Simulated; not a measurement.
U3+, 89 electrons, occupied as [Rn] 5f3.

Calculated with a radial shooting solver on a logarithmic mesh with Libxc functionals: Dirac Kohn-Sham, exchange-only B88, spin-unpolarised, spherical densities, finite nucleus; open shells fill j = l - 1/2 first; Fermi nuclear charge, rms radius 5.8571 fm.

Energy parts (hartree):
total: -28059.9129
kinetic: 34316.8526
electron-nucleus: -72298.8174
Hartree: 10396.1881
exchange: -474.1362

Orbitals (lengths in bohr, moments of r in powers of bohr; r(max) is where P^2 peaks; r(90%) holds 90 % of the orbital's charge):
1s1/2: occ. 2; eigenvalue (hartree) -4251.017; <r^2> 0.0002621; r(90%) 0.0253; r(max) 0.008131; <r^4> 1.963e-07
2s1/2: occ. 2; eigenvalue (hartree) -794.6326; <r^2> 0.003860; r(90%) 0.0895; r(max) 0.04857; <r^4> 0.00002664
2p1/2: occ. 2; eigenvalue (hartree) -767.1361; <r^2> 0.002656; r(90%) 0.0775; r(max) 0.03464; <r^4> 0.00001520
2p3/2: occ. 4; eigenvalue (hartree) -626.4731; <r^2> 0.003821; r(90%) 0.0910; r(max) 0.04357; <r^4> 0.00002871
3s1/2: occ. 2; eigenvalue (hartree) -201.1533; <r^2> 0.02497; r(90%) 0.217; r(max) 0.1371; <r^4> 0.0009472
3p1/2: occ. 2; eigenvalue (hartree) -188.4571; <r^2> 0.02241; r(90%) 0.209; r(max) 0.1268; <r^4> 0.0008019
3p3/2: occ. 4; eigenvalue (hartree) -156.0508; <r^2> 0.02853; r(90%) 0.235; r(max) 0.1446; <r^4> 0.001274
3d3/2: occ. 4; eigenvalue (hartree) -135.6177; <r^2> 0.02141; r(90%) 0.210; r(max) 0.1112; <r^4> 0.0008069
3d5/2: occ. 6; eigenvalue (hartree) -129.0399; <r^2> 0.02304; r(90%) 0.217; r(max) 0.1159; <r^4> 0.0009214
4s1/2: occ. 2; eigenvalue (hartree) -51.80407; <r^2> 0.1159; r(90%) 0.459; r(max) 0.3051; <r^4> 0.01925
4p1/2: occ. 2; eigenvalue (hartree) -46.04714; <r^2> 0.1155; r(90%) 0.462; r(max) 0.3009; <r^4> 0.01957
4p3/2: occ. 4; eigenvalue (hartree) -37.59865; <r^2> 0.1431; r(90%) 0.513; r(max) 0.3354; <r^4> 0.02985
4d3/2: occ. 4; eigenvalue (hartree) -28.34195; <r^2> 0.1425; r(90%) 0.521; r(max) 0.3231; <r^4> 0.03137
4d5/2: occ. 6; eigenvalue (hartree) -26.78763; <r^2> 0.1513; r(90%) 0.537; r(max) 0.3331; <r^4> 0.03526
4f5/2: occ. 6; eigenvalue (hartree) -14.62325; <r^2> 0.1453; r(90%) 0.546; r(max) 0.2834; <r^4> 0.03778
4f7/2: occ. 8; eigenvalue (hartree) -14.21842; <r^2> 0.1496; r(90%) 0.554; r(max) 0.2877; <r^4> 0.03999
5s1/2: occ. 2; eigenvalue (hartree) -12.09588; <r^2> 0.4991; r(90%) 0.943; r(max) 0.6345; <r^4> 0.3495
5p1/2: occ. 2; eigenvalue (hartree) -9.85588; <r^2> 0.5424; r(90%) 0.989; r(max) 0.6527; <r^4> 0.4204
5p3/2: occ. 4; eigenvalue (hartree) -7.85752; <r^2> 0.6729; r(90%) 1.10; r(max) 0.7246; <r^4> 0.6478
5d3/2: occ. 4; eigenvalue (hartree) -4.56315; <r^2> 0.8574; r(90%) 1.27; r(max) 0.7841; <r^4> 1.113
5d5/2: occ. 6; eigenvalue (hartree) -4.26717; <r^2> 0.9141; r(90%) 1.31; r(max) 0.8078; <r^4> 1.267
5f5/2: occ. 3; eigenvalue (hartree) -0.90257; <r^2> 2.433; r(90%) 2.27; r(max) 1.054; <r^4> 12.11
5f7/2: occ. 0; eigenvalue (hartree) -0.87091; <r^2> 2.563; r(90%) 2.34; r(max) 1.075; <r^4> 13.51
6s1/2: occ. 2; eigenvalue (hartree) -2.52242; <r^2> 2.416; r(90%) 2.09; r(max) 1.353; <r^4> 8.328
6p1/2: occ. 2; eigenvalue (hartree) -1.87206; <r^2> 3.004; r(90%) 2.35; r(max) 1.475; <r^4> 13.20
6p3/2: occ. 4; eigenvalue (hartree) -1.53825; <r^2> 3.856; r(90%) 2.66; r(max) 1.665; <r^4> 21.75
6d3/2: occ. 0; eigenvalue (hartree) -0.79770; <r^2> 7.352; r(90%) 3.75; r(max) 2.185; <r^4> 83.57
6d5/2: occ. 0; eigenvalue (hartree) -0.76881; <r^2> 7.860; r(90%) 3.87; r(max) 2.265; <r^4> 95.17
7s1/2: occ. 0; eigenvalue (hartree) -0.77543; <r^2> 12.33; r(90%) 4.70; r(max) 3.090; <r^4> 212.3

The highest occupied level is 5f5/2 at -24.560 eV. The density falls to 0.001 e/bohr^3 at r = 3.63 bohr. The electron density at the nucleus is 6.137e+06 e/bohr^3. For comparison, the ionisation energy in NIST's Atomic Spectra Database is 37 eV (measured). In exact Kohn-Sham theory the highest level is minus the ionisation energy, but local and semilocal functionals leave it too shallow, through self-interaction and a potential that decays too fast; potentials with the right tail come closer. Summed over all electrons, <r^2> = 52.30 bohr^2, which gives a Langevin (diamagnetic) susceptibility term of -41.4 x 10^-6 cm^3/mol.

Beside tabulated values, note that spin-unpolarised runs miss the spin-polarisation part of the exchange energy of open shells.

The run behind this took 0.26 s on one thread (processor not recorded).
